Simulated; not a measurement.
Species: Sg II. Configuration: [Rn] 5f14 6d(up 2.25, down 0.75) 7s2 (fractional occupations, a model configuration).

All-electron calculation, scalar-relativistic Kohn-Sham, BLYP, spin-polarised, spherical densities, point nucleus. Program: a radial shooting solver on a logarithmic mesh with Libxc functionals.

Energy parts (hartree):
| part | energy |
|---|---|
| total | -40535.5522 |
| kinetic | 51913.3118 |
| electron-nucleus | -106475.5660 |
| Hartree | 14643.1997 |
| exchange-correlation | -616.4977 |

Orbitals (lengths in bohr, moments of r in powers of bohr; r(90%) holds 90 % of the orbital's charge):
orbital,occ.,eigenvalue (hartree),r(90%),<r^2>
1s up,1,-6120.840,0.0204,0.0001685
1s down,1,-6120.840,0.0204,0.0001685
2s up,1,-1213.595,0.0716,0.002473
2s down,1,-1213.594,0.0716,0.002473
2p up,3,-941.1391,0.0734,0.002455
2p down,3,-941.1380,0.0734,0.002455
3s up,1,-320.0291,0.174,0.01599
3s down,1,-320.0287,0.174,0.01599
3p up,3,-246.8135,0.189,0.01854
3p down,3,-246.8132,0.189,0.01854
3d up,5,-198.0101,0.179,0.01569
3d down,5,-198.0094,0.179,0.01569
4s up,1,-88.51867,0.361,0.07190
4s down,1,-88.51773,0.361,0.07190
4p up,3,-64.82077,0.403,0.08875
4p down,3,-64.81993,0.403,0.08875
4d up,5,-46.22503,0.425,0.09572
4d down,5,-46.22402,0.425,0.09571
4f up,7,-28.16730,0.421,0.08822
4f down,7,-28.16636,0.421,0.08821
5s up,1,-21.72526,0.710,0.2846
5s down,1,-21.72295,0.710,0.2846
5p up,3,-13.99371,0.821,0.3767
5p down,3,-13.99173,0.821,0.3767
5d up,5,-7.42473,0.957,0.4966
5d down,5,-7.42279,0.957,0.4964
5f up,7,-1.41873,1.34,0.8849
5f down,7,-1.41293,1.33,0.8790
6s up,1,-3.68848,1.53,1.296
6s down,1,-3.67731,1.52,1.291
6p up,3,-1.81613,1.97,2.104
6p down,3,-1.79432,1.96,2.092
6d up,2.25,-0.44180,3.30,5.419
6d down,0.75,-0.41394,3.37,5.573
7s up,1,-0.53064,4.01,8.622
7s down,1,-0.50804,4.08,8.875

The highest occupied level is 6d down at -11.264 eV. The density falls to 0.001 e/bohr^3 at r = 4.46 bohr.

Run time: the calculation behind this needed 0.43 s of wall time on one thread (processor not recorded).
